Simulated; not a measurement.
The gradient vanishes at this geometry of ZrHCl3 (point group C2v).

```xyz
5

Zr    -0.0158     0.0000     0.0000
H      1.8628     0.0000     0.0000
Cl     0.2914     2.3407     0.0000
Cl    -2.4299     0.0000     0.0000
Cl     0.2914    -2.3407     0.0000
```
Charge 0, spin multiplicity 1.

A frequency calculation with PBE-D3(BJ)/def2-TZVP with def2 ECPs, restricted as run follows. What does it show?

Saddle of order 2, 694i, 73i cm⁻¹. Harmonic wavenumbers (cm⁻¹): 694i, 73i, 83, 109, 344, 350 (the lowest ones). The lowest imaginary mode moves mainly H2. Stepping along it and relaxing lowers the energy by 51.7 kcal/mol: the bonds are kept, in a shape that is tetrahedral (that point against this one: Cl–Zr 2.33 against 2.36/2.41 Å; H–Zr 1.84 against 1.88 Å; sorted bond angles differing by up to 75°), and the point group is then C3v (minimum). The finite-difference Hessian keeps the D3 coordination weights fixed.
